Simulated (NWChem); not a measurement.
```json
[
 {"": "A", "SMILES": "[CH3][Al]([OH])[Cl]", "formula": "CH4AlClO", "geometry optimised at": "PBE0/def2-SVP"},
 {"": "B", "SMILES": "[CH3][AlH][OH]", "formula": "CH5AlO", "geometry optimised at": "PBE0/def2-SVP"},
 {"": "C", "SMILES": "[BH3-][NH3+]", "formula": "BNH6", "geometry optimised at": "PBE-D3(BJ)/def2-SVP"},
 {"": "D", "SMILES": "[CH3][Al]([OH])[I]", "formula": "CH4AlIO", "geometry optimised at": "PBE0/def2-SVP"}
]
```

**Question.** Rank by vertical ionisation energy (ΔSCF), lowest first, as NWChem gives it at B3LYP/def2-SVP; def2 core potentials past Kr. Flexible species stand in one conformer each, which need not be the lowest.

**Answer.** D (9.72 eV), B (10.14 eV), C (10.40 eV), A (10.67 eV)
